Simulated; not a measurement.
Trial structure: H8O2Si3 (intended: SMILES O[SiH2][SiH2][SiH2]O), torsions set: O1-Si2-Si3-Si4 = 60 deg, Si2-Si3-Si4-O5 = -60 deg, H6-O1-Si2-Si3 = -120 deg.

```xyz
13

O     -2.2861     0.3750    -0.3516
Si    -0.9333     0.5678    -1.3897
Si     0.9004     0.9301    -0.1690
Si     1.2307    -0.8180     1.1797
O     -0.1256    -1.0073     2.2140
H     -2.6259    -0.5337    -0.5501
H     -1.1565     1.7165    -2.2798
H     -0.7504    -0.6485    -2.1956
H      0.7235     2.1479     0.6355
H      2.0590     1.0875    -1.0604
H      2.4342    -0.5823     1.9907
H      1.4106    -2.0341     0.3728
H     -0.8807    -1.2011     1.6034
```
Charge 0, spin multiplicity 1.

Method: PBE0/def2-TZVP, restricted.

After 20 energy evaluations the energy has fallen by 56.9 kJ/mol and the intended bonds are there. The end point (C1): minimum. The set torsions now read 30, -42, 177°.

Final geometry:
```xyz
13

O     -1.9168    -0.2146    -0.2390
Si    -0.9552     0.5474    -1.3775
Si     1.0690     0.9188    -0.2541
Si     1.2205    -0.8485     1.2946
O     -0.2634    -1.0798     1.9669
H     -2.8193    -0.4233    -0.4871
H     -1.6320     1.7862    -1.8558
H     -0.7779    -0.3414    -2.5614
H      1.0118     2.2449     0.4226
H      2.1846     0.9374    -1.2415
H      2.1746    -0.5584     2.3951
H      1.7086    -2.0575     0.5684
H     -1.0049    -0.9116     1.3686
```

Bonds are judged by distance (1.2 times the sum of covalent radii, 1.32 for bridging hydrogen, 1.5 where pieces are held stiffly; atoms across a flat four-ring of two O, N, S or halogen bridges, and doubly bridged s-block atoms, are not joined).
